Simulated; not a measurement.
The numbers below are computed, except where a source is named.
All-electron atom: the americium ion Am4+ in [Rn] 5f5. Level of theory: Dirac Kohn-Sham, exchange-only LDA, spin-unpolarised, spherical densities, point nucleus; open shells fill j = l - 1/2 first (a radial shooting solver on a logarithmic mesh with Libxc functionals).

Normalised radial functions P(r) = r R(r) (large component), r in bohr:

```
   r/bohr * 5f5/2, o 5f7/2 (the largest magnitude, 0.979, reaches the edge; | marks zero, & curves that meet)
 0.000616                             &
0.0008348                             &
 0.001122                             &
 0.001521                             &
 0.002061                             &
 0.002772                             &
 0.003756                             &
 0.005091                             &
 0.006899                             &
 0.009276                             &
  0.01257                             &
  0.01704                             &
  0.02291                             &
  0.03104                             &
  0.04207                             |&
  0.05702                             |&
  0.07666                             |  &
   0.1039                             |     &
   0.1408                             |         &
   0.1893                             |            &
   0.2566                             |            &
   0.3477                             |     *o
   0.4713                      *o     |
   0.6336         *o                  |
   0.8587  &                          |
    1.164    &                        |
    1.565           &                 |
    2.121                   &         |
    2.874                         &   |
    3.895                            &|
    5.237                             &
    7.097                             &
```

5f5/2: eigenvalue -43.307 eV, 1 radial node at r = 0.406 bohr, <r> = 1.18 bohr, 90 % of the charge inside 1.86 bohr. 5f7/2 (empty): eigenvalue -41.939 eV, 1 radial node at r = 0.412 bohr, <r> = 1.21 bohr, 90 % of the charge inside 1.90 bohr.

The run behind this took 0.33 s on one thread (processor not recorded).
